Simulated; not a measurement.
An input meant for Sn2Te (charge 0, singlet).

```yaml
crystal:
  periodic: [false, false, false]
  atoms:
    - {symbol: Sn, position_ang: [-0.834852, -0.452088, -1.370567]}
    - {symbol: Sn, position_ang: [1.525767, 0.672018, -0.015371]}
    - {symbol: Te, position_ang: [-0.534852, -0.452088, -1.320567]}
basis:
  gaussian: {orbitals: def2-SVPD}
magnetization: {spin_polarized: true, initial_magnetization: 0}
hamiltonian: {xc: {name: LC-wPBE}}
scf: {omitted_lower_state_checks: [starts]}
output: {forces: true}
```

```sh
$ dft run in.yaml --threads 4 --pin off --events-out ev --progress --plain --max-ram 3916MiB
```

Shortened log:

```
Functional definition: LC-wPBE
1086 factors; their error is unknown
471 factors; integrals over basis functions are off by at most 3.7e-5 eV
mean field evaluation 1: about -6340.8693 eV, gradient 1.7e2 eV
mean field evaluation 2: about -6378.8228 eV, gradient 6.6e1 eV
mean field evaluation 4: about -6393.6075 eV, gradient 6.1e0 eV
mean field evaluation 8: about -6394.0910 eV, gradient 1.8e-1 eV
mean field evaluation 16: about -6393.7374 eV, gradient 1.9e-2 eV
mean field evaluation 32: about -6394.2405 eV, gradient 9.6e-1 eV
a density is far from that of the atoms, so the factors are made again for it
1423 factors; integrals over basis functions are off by at most 1.3e-4 eV
489 factors; integrals over basis functions are off by at most 3.5e-5 eV
mean field evaluation 64: about -6394.3441 eV, gradient 1.2e-8 eV
mean field -6394.34410646 eV, -234.9878116702 hartree, gradient 1.2e-8 eV, S^2 1.022349; 0 other end points of the search recorded, 0 dependent functions left out
reference -6394.34410646 eV, -234.9878116703 hartree; 34, 34 occupied and 65, 65 virtual orbitals, 1423 factors
Total energy: -6394.34410646 eV, -234.9878116703 hartree
Atom 0 at    -0.834852    -0.452088    -1.370567 Å, force -73407.254270    11.016672 -12225.116765 eV/Å
Atom 1 at     1.525767     0.672018    -0.015371 Å, force    -3.443433    -0.274570    -0.808821 eV/Å
Atom 2 at    -0.534852    -0.452088    -1.320567 Å, force 73410.697702   -10.742102 12225.925586 eV/Å
Dipole moment:    -0.404805    -0.139855    -0.187124 e Å
Checks for a lower state left out: starts
```

In this input one atom was put on top of another. The calculation finished and met its thresholds. The result belongs to that input, not to the species as meant.

In the def2 sets Sn, Te take a core potential; there is no spin–orbit coupling. LC-ωPBE has ω = 0.4 bohr⁻¹. The unrestricted singlet has broken spin symmetry (⟨S²⟩ up to 1.02).

Timing: the run behind this (3 atoms in its input) needed 36 s on 4 threads of Arm Neoverse V2. The host was shared, so the time is rough. The program was a development build.
